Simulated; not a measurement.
Task: The mean radii <r> (bohr) of the occupied orbitals of an atom or ion are listed with their occupations. Method: scalar-relativistic Kohn-Sham, LDA (Slater exchange, VWN5 correlation), spin-unpolarised, spherical densities, point nucleus; computed with a radial shooting solver on a logarithmic mesh with Libxc functionals.

orbital  occ.      <r>
1s          2  0.01409
2s          2  0.05921
2p          6  0.05488
3s          2   0.1528
3p          6   0.1566
3d         10   0.1422
4s          2   0.3318
4p          6   0.3567
4d         10   0.3709
4f         14   0.3702
5s          2   0.6966
5p          6   0.7844
5d         10   0.9277
6s          2    1.513
6p          6    1.808

Name the element and its charge.

Result: Z = 90, thorium, charge +4: Th4+ in [Rn]. The 1s radius gives Z: for a bare nucleus <r> = (2 gamma + 1)/(2Z) with gamma = sqrt(1 - (Z/c)^2), 0.01393 bohr for Z = 90, and screening makes it slightly larger (0.01409 here). The occupations add up to 86, and the charge is Z minus that.

Run time: the run behind this took 0.23 s of wall time on one thread (processor not recorded).
